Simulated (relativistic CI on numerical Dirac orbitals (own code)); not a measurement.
Line list: Forbidden lines, Mc LXXXVII

Method of calculation: Dirac-Coulomb-Breit CI, KLI orbitals optimised for each configuration, model QED (radiative potential, 1s self-energy scaled to tabulated hydrogen-like ionisation energies up to Z = 110 and extrapolated), unscaled Slater integrals (own radial code, finite nucleus).

CI space (outside the closed core [Ar]): 3d¹⁰4s, 3d¹⁰4p, 3d¹⁰4d, 3d¹⁰4f, 3d¹⁰5s, 3d¹⁰5p, 3d⁹4s², 3d¹⁰5d, 3d¹⁰5f, 3d⁹4p², 3d⁸4s4p², 3d¹⁰5g, 3d⁹4s4p, 3d⁹4p4d, 3d¹⁰6s, 3d⁸4s4d². Levels of other configurations are missing.

```csv
λ vac (Å),Lower,Upper,Type,A (s⁻¹),E lower (10³ cm⁻¹),E upper (10³ cm⁻¹)
1.9069,3d¹⁰4p ²P°3/2 [3],3d⁹4p4d ²D°3/2 [166],E2,7.74e+10,11012.4,63452.3
1.9091,3d¹⁰4p ²P°3/2 [3],3d⁹4p4d ²P°1/2 [164],E2,1.58e+11,11012.4,63393.5
1.9115,3d¹⁰4p ²P°3/2 [3],3d⁹4p4d ²F°5/2 [161],E2,1.14e+11,11012.4,63327.2
1.9165,3d¹⁰4p ²P°3/2 [3],3d⁹4p4d ⁴P°1/2 [158],E2,5.37e+10,11012.4,63190.4
1.9167,3d¹⁰4p ²P°1/2 [2],3d⁹4p4d ⁴F°5/2 [90],E2,1.25e+11,1730.6,53904.3
1.9194,3d¹⁰4p ²P°3/2 [3],3d⁹4p4d ⁴F°7/2 [154],E2,1.51e+11,11012.4,63111.1
2.0790,3d¹⁰4p ²P°3/2 [3],3d⁹4p4d ²P°3/2 [131],E2,5.81e+11,11012.4,59112.5
2.0834,3d¹⁰4p ²P°3/2 [3],3d⁹4p4d ²P°1/2 [127],E2,5.02e+11,11012.4,59011.8
2.0872,3d¹⁰4p ²P°1/2 [2],3d⁹4p4d ²F°5/2 [69],E2,6.76e+11,1730.6,49641.4
2.0880,3d¹⁰4p ²P°1/2 [2],3d⁹4p4d ²P°3/2 [67],E2,7.05e+11,1730.6,49622.8
2.0880,3d¹⁰4p ²P°3/2 [3],3d⁹4p4d ²P°1/2 [124],E2,2.22e+11,11012.4,58904.1
2.0889,3d¹⁰4p ²P°3/2 [3],3d⁹4p4d ²D°5/2 [122],E2,4.73e+11,11012.4,58883.5
2.0917,3d¹⁰4p ²P°3/2 [3],3d⁹4p4d ²F°7/2 [120],E2,3.26e+11,11012.4,58821.1
2.1702,3d¹⁰4p ²P°1/2 [2],3d⁹4p4d ⁴F°5/2 [49],E2,1.13e+11,1730.6,47810.0
2.1724,3d¹⁰4p ²P°1/2 [2],3d⁹4p4d ⁴D°3/2 [47],E2,7.08e+10,1730.6,47762.8
2.6898,3d¹⁰4s ²S1/2 [1],3d⁹4s² ²D3/2 [20],E2,1.32e+11,0.0,37177.5
2.6968,3d¹⁰4p ²P°1/2 [2],3d⁹4s4p ²F°5/2 [25],E2,1.06e+11,1730.6,38811.1
2.6982,3d¹⁰4p ²P°3/2 [3],3d⁹4s4p ⁴D°5/2 [56],E2,4.88e+10,11012.4,48074.4
2.7003,3d¹⁰4p ²P°3/2 [3],3d⁹4s4p ²F°7/2 [53],E2,1.07e+11,11012.4,48045.4
2.9928,3d⁹4p² ²D5/2 [18],3d⁸4s4p² ⁴P1/2 [171],E2,1.03e+11,36310.4,69724.2
3.0206,3d⁹4p² ²D5/2 [18],3d⁸4s4p² ²D3/2 [170],E2,1.56e+11,36310.4,69415.9
3.0233,3d⁹4p² ²D5/2 [18],3d⁸4s4p² ⁴P5/2 [169],E2,5.92e+10,36310.4,69386.4
3.0327,3d⁹4p² ²D5/2 [18],3d⁸4s4p² ²F7/2 [168],E2,1.94e+11,36310.4,69284.4
3.0378,3d⁹4p² ²D5/2 [18],3d⁸4s4p² ⁴F9/2 [167],E2,1.76e+10,36310.4,69229.3
3.0431,3d¹⁰4s ²S1/2 [1],3d⁹4s² ²D5/2 [10],E2,9.87e+10,0.0,32861.2
3.0496,3d¹⁰4p ²P°1/2 [2],3d⁹4s4p ²P°3/2 [15],E2,1.15e+11,1730.6,34522.3
3.0508,3d¹⁰4p ²P°1/2 [2],3d⁹4s4p ²F°5/2 [14],E2,8.72e+10,1730.6,34509.3
3.0534,3d¹⁰4p ²P°3/2 [3],3d⁹4s4p ⁴D°7/2 [33],E2,5.03e+10,11012.4,43763.0
3.0545,3d¹⁰4p ²P°3/2 [3],3d⁹4s4p ²D°5/2 [31],E2,6.00e+10,11012.4,43751.0
3.0641,3d¹⁰4p ²P°1/2 [2],3d⁹4s4p ⁴D°5/2 [12],E2,3.12e+10,1730.6,34366.5
6.3674,3d¹⁰4p ²P°1/2 [2],3d¹⁰4f ²F°5/2 [6],E2,3.52e+10,1730.6,17435.6
6.6089,3d⁹4s4p ⁴F°9/2 [30],3d⁹4p4d ⁴G°11/2 [119],E2,1.21e+10,43683.5,58814.5
6.6368,3d⁹4s4p ⁴D°5/2 [56],3d⁹4p4d ⁴G°9/2 [155],E2,3.18e+10,48074.4,63142.0
6.6438,3d⁹4s4p ⁴D°7/2 [33],3d⁹4p4d ⁴G°11/2 [119],E2,2.90e+10,43763.0,58814.5
6.6494,3d⁹4s4p ²D°5/2 [31],3d⁹4p4d ⁴F°9/2 [118],E2,2.26e+10,43751.0,58789.9
6.6605,3d⁹4s4p ²F°7/2 [53],3d⁹4p4d ²H°11/2 [153],E2,4.03e+10,48045.4,63059.3
6.6634,3d⁹4s4p ⁴F°9/2 [30],3d⁹4p4d ⁴H°13/2 [115],E2,4.07e+10,43683.5,58690.9
7.4385,3d⁹4s4p ⁴D°5/2 [12],3d⁹4p4d ⁴F°5/2 [49],E2,9.90e+09,34366.5,47810.0
7.4616,3d⁹4s4p ⁴D°5/2 [12],3d⁹4p4d ²H°9/2 [48],E2,6.44e+09,34366.5,47768.4
7.4779,3d⁹4s4p ⁴F°3/2 [24],3d⁹4p4d ⁴H°7/2 [79],E2,1.18e+10,38685.3,52058.0
7.5092,3d⁹4s4p ²F°7/2 [13],3d⁹4p4d ⁴F°5/2 [49],E2,6.06e+09,34493.0,47810.0
7.5327,3d⁹4s4p ²F°7/2 [13],3d⁹4p4d ²H°9/2 [48],E2,6.35e+09,34493.0,47768.4
7.5420,3d⁹4s4p ²F°5/2 [14],3d⁹4p4d ²H°9/2 [48],E2,8.25e+09,34509.3,47768.4
7.5489,3d⁹4s4p ²F°5/2 [25],3d⁹4p4d ⁴H°7/2 [79],E2,7.21e+09,38811.1,52058.0
10.881,3d⁹4s4p ²F°7/2 [13],3d⁹4s4p ⁴F°9/2 [30],M1,5.71e+09,34493.0,43683.5
```

Terms are leading LS components. Brackets give the number of a level in order of energy, since labels repeat. The list gives strong lines, with weight on those to low levels, among the lowest 171 of 912 levels, so that lines to higher ones, which can be the strongest, are missing. Levels whose partners in the same complex of configurations lie outside the list can be far off, and so can their lines. Rates are taken at the computed energies, electric ones in the length gauge.

At this charge energies of transitions that change n are usually good to better than 1 %, and those within a shell (Δn = 0) to a few per cent.

LS names give the leading component of a level, which can be under half, so a name can repeat, a term be missing and a line seem to break the LS rules.

Timing: the calculation behind this took 1.5 s of wall time on one thread (processor not recorded).
